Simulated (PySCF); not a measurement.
Isomers of C8H16.

All values: CAM-B3LYP/def2-SVPD (PySCF) at PBE0-D3(BJ)/def2-SVP geometries, gas phase, one conformer each. Core orbitals are frozen in the response; Δα² is half the sum of the squared differences of the principal polarisabilities. Dipoles and anisotropies that the point group forbids are given as zero.

(1) Rank by HOMO energy, lowest first.
A. `[CH3:1][CH:2]1[CH2:3][CH2:4][CH2:5][CH2:6][CH2:7][CH2:8]1` with C1–C2–C3–C4 -165°, C2–C3–C4–C5 87°, C3–C4–C5–C6 -69°, C4–C5–C6–C7 52° (methylcycloheptane)
B. `[CH3:1][C@@H:2]1[CH2:3][CH2:4][CH2:5][C@@H:6]([CH3:7])[CH2:8]1` with C1–C2–C3–C4 -179°, C2–C3–C4–C5 55°, C3–C4–C5–C6 -55°, C4–C5–C6–C7 -73°
C. `[CH3:1][C:2]([CH3:3])=[C:4]([CH3:5])[CH:6]([CH3:7])[CH3:8]` with C2–C4–C6–C7 103° (2,3,4-trimethyl-2-pentene)
D. `[CH2:1]=[C:2]([CH3:3])[CH2:4][C:5]([CH3:6])([CH3:7])[CH3:8]` with C1–C2–C4–C5 -87° (diisobutylene)
E. `[CH2:1]=[CH:2][CH2:3][C@@H:4]([CH3:5])[CH:6]([CH3:7])[CH3:8]` with C1–C2–C3–C4 -121°, C2–C3–C4–C5 67°, C3–C4–C6–C7 -56° (4,5-dimethyl-1-hexene)

(2) Rank by mean static polarisability, highest first.
A. `[CH2:1]=[C:2]([CH3:3])[C:4]([CH3:5])([CH3:6])[CH2:7][CH3:8]` with C1–C2–C4–C5 117°, C2–C4–C7–C8 58° (2,3,3-trimethyl-1-pentene)
B. `[CH2:1]=[CH:2][CH2:3][C@@H:4]([CH3:5])[CH:6]([CH3:7])[CH3:8]` with C1–C2–C3–C4 -121°, C2–C3–C4–C5 67°, C3–C4–C6–C7 -56° (4,5-dimethyl-1-hexene)
C. `[CH3:1][C:2]([CH3:3])=[C:4]([CH3:5])[CH:6]([CH3:7])[CH3:8]` with C2–C4–C6–C7 103°
D. `[CH3:1][CH:2]1[CH2:3][CH2:4][CH2:5][CH2:6][CH2:7][CH2:8]1` with C1–C2–C3–C4 -165°, C2–C3–C4–C5 87°, C3–C4–C5–C6 -69°, C4–C5–C6–C7 52°

## Answers

(1) A (-9.75 eV), B (-9.55 eV), E (-8.63 eV), D (-8.29 eV), C (-7.61 eV).

(2) C (14.88 Å³), B (14.64 Å³), A (14.40 Å³), D (13.77 Å³).

All values together:

```tsv
SMILES	μ (D)	HOMO (eV)	LUMO (eV)	α (Å³)	Δα (Å³)	ΔSCF removal energy (eV)
C=C(C)CC(C)(C)C	0.47	-8.29	1.18	14.54	3.04	8.99
C[C@@H]1CCC[C@@H](C)C1	0.10	-9.55	1.36	13.83	2.19	10.22
CC1CCCCCC1	0.11	-9.75	1.40	13.77	2.38	10.44
C=CCC(C)(C)CC	0.37	-8.66	1.32	14.59	3.74	9.43
C=C(C)C(C)(C)CC	0.52	-8.38	1.28	14.40	1.70	9.06
C=CC[C@@H](C)C(C)C	0.48	-8.63	1.37	14.64	4.32	9.43
C[C@@H]1CCC[C@H](C)C1	0.19	-9.63	1.47	13.97	2.81	10.29
C[C@H]1CC[C@H](C)CC1	0.00	-9.57	1.50	13.99	3.35	10.23
CC(C)=C(C)C(C)C	0.12	-7.61	1.25	14.88	5.13	8.20
```

Conformers: `[CH2:1]=[C:2]([CH3:3])[CH2:4][C:5]([CH3:6])([CH3:7])[CH3:8]` with C1–C2–C4–C5 -87°; `[CH3:1][C@@H:2]1[CH2:3][CH2:4][CH2:5][C@@H:6]([CH3:7])[CH2:8]1` with C1–C2–C3–C4 -179°, C2–C3–C4–C5 55°, C3–C4–C5–C6 -55°, C4–C5–C6–C7 -73°; `[CH3:1][CH:2]1[CH2:3][CH2:4][CH2:5][CH2:6][CH2:7][CH2:8]1` with C1–C2–C3–C4 -165°, C2–C3–C4–C5 87°, C3–C4–C5–C6 -69°, C4–C5–C6–C7 52°; `[CH2:1]=[CH:2][CH2:3][C:4]([CH3:5])([CH3:6])[CH2:7][CH3:8]` with C1–C2–C3–C4 115°, C2–C3–C4–C5 -64°, C3–C4–C7–C8 57°; `[CH2:1]=[C:2]([CH3:3])[C:4]([CH3:5])([CH3:6])[CH2:7][CH3:8]` with C1–C2–C4–C5 117°, C2–C4–C7–C8 58°; `[CH2:1]=[CH:2][CH2:3][C@@H:4]([CH3:5])[CH:6]([CH3:7])[CH3:8]` with C1–C2–C3–C4 -121°, C2–C3–C4–C5 67°, C3–C4–C6–C7 -56°; `[CH3:1][C@@H:2]1[CH2:3][CH2:4][CH2:5][C@H:6]([CH3:7])[CH2:8]1` with C1–C2–C3–C4 -179°, C2–C3–C4–C5 55°, C3–C4–C5–C6 -55°, C4–C5–C6–C7 179°; `[CH3:1][C@H:2]1[CH2:3][CH2:4][C@H:5]([CH3:6])[CH2:7][CH2:8]1` with C1–C2–C3–C4 179°, C2–C3–C4–C5 -55°, C3–C4–C5–C6 179°, C4–C5–C7–C8 -54°; `[CH3:1][C:2]([CH3:3])=[C:4]([CH3:5])[CH:6]([CH3:7])[CH3:8]` with C2–C4–C6–C7 103°.

Problem. By how much does the ΔSCF value exceed −ε(HOMO) over the species that have both?

Solution. By 0.59 to 0.80 eV, 0.69 eV on average, over 9 species.

Cost: 9 timed runs behind this (TDDFT CAM-B3LYP/def2-SVPD; inputs of 24 atoms) took 2.8 to 18 min of wall time each (median 6.3 min), on one thread (processor not recorded).
